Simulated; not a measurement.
Input file:

```yaml
crystal:
  periodic: [false, false, false]
  atoms:
    - { symbol: B, position_ang: [-0.077303, 0.386253, -0.162253] }
    - { symbol: H, position_ang: [-0.576498, 0.496049, 0.919649] }
    - { symbol: Cl, position_ang: [1.536136, 0.994822, -0.4684] }
    - { symbol: F, position_ang: [-0.781411, -0.084122, -1.164468] }
    - { symbol: "N", position_ang: [0.315738, -1.980378, 1.162768] }
    - { symbol: H, position_ang: [-0.167657, -2.672157, 0.602892] }
    - { symbol: Si, position_ang: [1.906685, -2.235976, 1.820796] }
    - { symbol: H, position_ang: [2.139886, -3.697834, 2.02758] }
    - { symbol: H, position_ang: [2.999184, -1.714094, 0.943878] }
    - { symbol: H, position_ang: [1.9779, -1.514384, 3.126801] }
    - { symbol: H, position_ang: [-0.322659, -1.255078, 1.529057] }
basis:
  gaussian: { orbitals: def2-SVP }
hamiltonian:
  xc: pbe0
  dispersion: d4
relax:
  f_tol: 0.03
  max_steps: 50
output:
  orbitals: {}
```

Command:

```bash
$ dft run input.yaml --threads 2 --pin off --max-ram 3072MiB --backend cpu --events-out ev --progress --plain --runs-dir out
```

Hardware: 2 threads of Intel(R) Xeon(R) 6975P-C (Granite Rapids), on a shared host.

**Question.** Roughly how long does this run take, and how much memory?

**Answer.** 37 s, with a peak of 0.26 GiB, for 17 ionic steps.
